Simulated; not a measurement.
A search over several starts for the lowest SCF solution of the cluster Mo2C2 at the given spin, in a small basis.

```yaml
crystal:
  periodic: [false, false, false]
  atoms:
    - {symbol: Mo, position_ang: [-1.471535, -0.504584, 0.466331]}
    - {symbol: Mo, position_ang: [0.129928, 0.916839, 0.728087]}
    - {symbol: C, position_ang: [1.236025, 0.170563, -0.612063]}
    - {symbol: C, position_ang: [0.105583, -0.582818, -0.582355]}
basis:
  gaussian: {orbitals: def2-SVP}
magnetization: {spin_polarized: true, initial_magnetization: 0}
hamiltonian: {xc: pbe0, dispersion: d4}
output: {orbitals: {seedname: orbitals}}
```

```sh
$ dft run in.yaml --threads 4 --pin off --events-out ev --progress --plain --max-ram 3916MiB
```

It prints (some lines left out):

```
Functional definition: PBE0
945 factors; integrals over basis functions are off by at most 1.4e-3 eV
mean field evaluation 1: about -5762.4338 eV, gradient 4.9e1 eV
mean field evaluation 2: about -5630.0928 eV, gradient 1.6e2 eV
mean field evaluation 4: about -5757.8730 eV, gradient 6.2e1 eV
mean field evaluation 8: about -5774.0331 eV, gradient 4.3e-1 eV
mean field evaluation 16: about -5774.0554 eV, gradient 7.0e-1 eV
mean field evaluation 32: about -5774.5421 eV, gradient 1.2e-4 eV
mean field evaluation 64: about -5727.8264 eV, gradient 1.1e2 eV
mean field evaluation 96: about -5774.5421 eV, gradient 1.6e-5 eV
mean field evaluation 128: about -5774.5421 eV, gradient 1.8e-2 eV
mean field evaluation 160: about -5768.0257 eV, gradient 3.8e1 eV
mean field evaluation 192: about -5772.5025 eV, gradient 6.1e0 eV
mean field -5774.54213462 eV, -212.2105093221 hartree, gradient 2.3e-5 eV, S^2 1.887275; 15 other end points of the search recorded, 0 dependent functions left out
reference -5774.54216679 eV, -212.2105105044 hartree; 20, 20 occupied and 70, 70 virtual orbitals, 945 factors
Total energy: -5774.69286490 eV, -212.2160485576 hartree
```

It took 24 s on 4 threads of Arm Neoverse V1 on a shared host.

Other converged states that the search met: 0.51 eV higher (⟨S²⟩ = 0.00).

In the def2 sets Mo takes a core potential; there is no spin–orbit coupling. The unrestricted singlet has broken spin symmetry (⟨S²⟩ up to 1.89). The structure comes from a short search, and lower isomers may exist.
